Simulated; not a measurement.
Geometry optimisation, DFT LDA, scalar-relativistic, plane waves, PAW.

Input:

```yaml
crystal:
  lattice:
    - [7.67918, 0.0, 0.0]
    - [3.83959, 6.650365, 0.0]
    - [0.0, 0.0, 20.128765]
  atoms:
    - { symbol: H, position: [0.1666667, 0.1666667, 0.0496801] }
    - { symbol: H, position: [0.6666667, 0.1666667, 0.0496801] }
    - { symbol: H, position: [0.1666667, 0.6666667, 0.0496801] }
    - { symbol: H, position: [0.6666667, 0.6666667, 0.0496801] }
    - { symbol: Si, position: [0.1666667, 0.1666667, 0.1242004] }
    - { symbol: Si, position: [0.6666667, 0.1666667, 0.1242004] }
    - { symbol: Si, position: [0.1666667, 0.6666667, 0.1242004] }
    - { symbol: Si, position: [0.6666667, 0.6666667, 0.1242004] }
    - { symbol: Si, position: [-0.1666667, 0.3333333, 0.1631373] }
    - { symbol: Si, position: [0.3333333, 0.3333333, 0.1631373] }
    - { symbol: Si, position: [-0.1666667, 0.8333333, 0.1631373] }
    - { symbol: Si, position: [0.3333333, 0.8333333, 0.1631373] }
    - { symbol: Si, position: [-0.1666667, 0.3333333, 0.2799482] }
    - { symbol: Si, position: [0.3333333, 0.3333333, 0.2799482] }
    - { symbol: Si, position: [-0.1666667, 0.8333333, 0.2799482] }
    - { symbol: Si, position: [0.3333333, 0.8333333, 0.2799482] }
    - { symbol: Si, position: [0.0, 0.0, 0.3188852] }
    - { symbol: Si, position: [0.5, 0.0, 0.3188852] }
    - { symbol: Si, position: [0.0, 0.5, 0.3188852] }
    - { symbol: Si, position: [0.5, 0.5, 0.3188852] }
    - { symbol: F, position: [0.5, 0.0, 0.4038382] }
    - { symbol: F, position: [0.0, 0.5, 0.4038382] }
    - { symbol: F, position: [0.5, 0.5, 0.4038382] }
    - { symbol: C, position: [0.0140025, 0.5017329, 0.4987273], spin: 1.0 }
    - { symbol: F, position: [0.1555809, 0.5388382, 0.4767245] }
    - { symbol: F, position: [-0.1645186, 0.6432012, 0.4767245] }
    - { symbol: F, position: [0.0510954, 0.3231987, 0.4767245] }
    - { symbol: F, position: [0.0140025, 0.5017329, 0.5648019] }
magnetization:
  spin_polarized: true
basis:
  ecutwfc: 420.0
kpoints:
  mp_grid: { grid: [2, 2, 1] }
hamiltonian:
  xc: lda
  pseudopotentials: { kind: paw, paw: { folder: soft_1 } }
scf:
  occupations: { method: gaussian, width: 0.02 }
  lower_state_search: "off"
relax:
  f_tol: 0.03
  max_steps: 60
  adjacent_minimum: "off"
  constraints: [{ sites: [0, 1, 2, 3, 4, 5, 6, 7] }]
output:
  write_density: true
  write_potential: true
  elf: true
  volumetric_format: npy
```

Command:

```bash
$ dft run input.yaml --threads 4 --pin off --max-ram 10240MiB --backend cpu --events-out ev --progress --plain --runs-dir out
```

Task: Where does it end, and by what steps?

Result: It converged. The force dipped under the threshold on the way, but the program's further checks kept it going. Limits of this set-up: slab without dipole correction, no dispersion correction for a molecule that may bind weakly, PAW files made for another functional. After 7 steps the energy has fallen by 2.861 eV; F27 moved furthest, 0.86 Å. The start is strongly strained (largest force component 11 eV/Å).

| step | energy less start (eV) | largest force component (eV/Å) | accepted |
| --- | --- | --- | --- |
| 0 | 0.0000 | 11.127 | yes |
| 1 | -1.9665 | 4.659 | yes |
| 2 | -2.6640 | 1.022 | yes |
| 3 | -2.8016 | 0.418 | yes |
| 4 | -2.8488 | 0.081 | yes |
| 5 | -2.8599 | 0.047 | yes |
| 6 | -2.8611 | 0.019 | yes |
| 7 | -2.8613 | 0.014 | yes |

```xyz
28
Lattice="7.6792 0.0000 0.0000 3.8396 6.6504 0.0000 0.0000 0.0000 20.1288" Properties=species:S:1:pos:R:3
H 1.920 1.108 1.000
H 5.759 1.108 1.000
H 3.840 4.434 1.000
H 7.679 4.434 1.000
Si 1.920 1.108 2.500
Si 5.759 1.108 2.500
Si 3.840 4.434 2.500
Si 7.679 4.434 2.500
Si 0.000 2.221 3.236
Si 3.840 2.217 3.233
Si 1.917 5.540 3.235
Si 5.762 5.540 3.236
Si -0.005 2.214 5.575
Si 3.839 2.215 5.570
Si 1.920 5.544 5.574
Si 5.756 5.542 5.576
Si -0.001 -0.001 6.243
Si 3.838 0.001 6.309
Si 1.919 3.323 6.298
Si 5.754 3.324 6.310
F 3.847 0.000 7.915
F 1.919 3.322 7.907
F 5.751 3.318 7.916
C 2.139 3.362 10.839
F 3.332 3.573 10.323
F 1.310 4.306 10.446
F 1.689 2.185 10.454
F 2.226 3.382 12.159
```

Whether the end is a true minimum wasn't checked by a vibrational analysis.

Time of the run: 2.4 min on 4 threads of Arm Neoverse V1 (shared host), peak memory 2.2 GiB.
